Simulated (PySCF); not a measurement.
B3LYP has the VWN-RPA correlation part, as in Gaussian. Delta-SCF ions had no search for a lower state. Excitations are Tamm–Dancoff values on a coarser integration grid. The basis has no diffuse functions, so Rydberg states are missing or too high.

**B5H8N5, azulene-like isomer: fused seven- and five-membered rings sharing an N–N bond (charge 0, multiplicity 1)**

Level of theory: B3LYP-D3(BJ)/def2-TZVP // PBE0-D3(BJ)/def2-SVP (PySCF).

```json
{
  "HOMO": "-6.54 eV",
  "dipole_moment": "0.038 e·Å",
  "LUMO": "-0.85 eV",
  "HOMO–LUMO gap": "5.69 eV",
  "S1 excitation (TDA)": "4.65 eV",
  "S1 oscillator strength": "0.000",
  "brightest of the four lowest singlets (TDA)": "5.97 eV",
  "T1 excitation (TDA)": "4.40 eV",
  "S1–T1 gap (TDA)": "0.25 eV",
  "vertical ionisation energy (Delta-SCF)": "8.43 eV",
  "total_energy": "-403.3844 Ha",
  "cost": "very roughly 20 core-minutes"
}
```

Bonds (Å): B1–N2 1.425, B1–N10 1.425, B1–H11 1.211, N2–B3 1.424, N2–H12 1.013, B3–N4 1.428, B3–H13 1.207, N4–B5 1.440, N4–N8 1.412, B5–N6 1.424, B5–H14 1.200, N6–B7 1.424, N6–H15 1.009, B7–N8 1.440, B7–H16 1.200, N8–B9 1.428, B9–N10 1.424, B9–H17 1.207, N10–H18 1.013. Bond angles (°): N2–B1–N10 123.2, N2–B1–H11 118.4, N10–B1–H11 118.4, B1–N2–B3 132.6, B1–N2–H12 114.1, B3–N2–H12 113.3, N2–B3–N4 126.9, N2–B3–H13 118.5, N4–B3–H13 114.6, B3–N4–B5 123.0, B3–N4–N8 128.9, B5–N4–N8 108.1, N4–B5–N6 107.9, N4–B5–H14 124.3, N6–B5–H14 127.8, B5–N6–B7 108.1, B5–N6–H15 126.0, B7–N6–H15 126.0, N6–B7–N8 107.9, N6–B7–H16 127.8, N8–B7–H16 124.3, N4–N8–B7 108.1, N4–N8–B9 128.9, B7–N8–B9 123.0, N8–B9–N10 126.9, N8–B9–H17 114.6, N10–B9–H17 118.5, B1–N10–B9 132.6, B1–N10–H18 114.1, B9–N10–H18 113.3.
